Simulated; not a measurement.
Removal energies from the uranium ion U9+, [Hg] 6p3, by Delta-SCF beside the eigenvalue of the level emptied. All-electron calculation, scalar-relativistic Kohn-Sham, r2SCAN, spin-polarised, spherical densities, finite nucleus; meta-GGA in the generalised Kohn-Sham scheme; Fermi nuclear charge, rms radius of each element as measured or else 0.836 A^(1/3) + 0.57 fm. Program: a radial shooting solver on a logarithmic mesh with Libxc functionals. Open shells are filled with parallel spins first.

[
 {"removed from": "6p", "final configuration": "[Hg] 6p2", "Delta-SCF (eV)": "136.66", "-eigenvalue (eV)": "129.83"},
 {"removed from": "6s", "final configuration": "[Xe] 4f14 5d10 6s1 6p3", "Delta-SCF (eV)": "163.32", "-eigenvalue (eV)": "156.41"},
 {"removed from": "5d", "final configuration": "[Xe] 4f14 5d9 6s2 6p3", "Delta-SCF (eV)": "233.86", "-eigenvalue (eV)": "222.61"},
 {"removed from": "5p", "final configuration": "[Kr] 4d10 4f14 5s2 5p5 5d10 6s2 6p3", "Delta-SCF (eV)": "347.36", "-eigenvalue (eV)": "335.05"}
]

Time and hardware: 5 timed runs behind this took 0.39 to 0.46 s of wall time each (median 0.4 s), on one thread (processor not recorded).
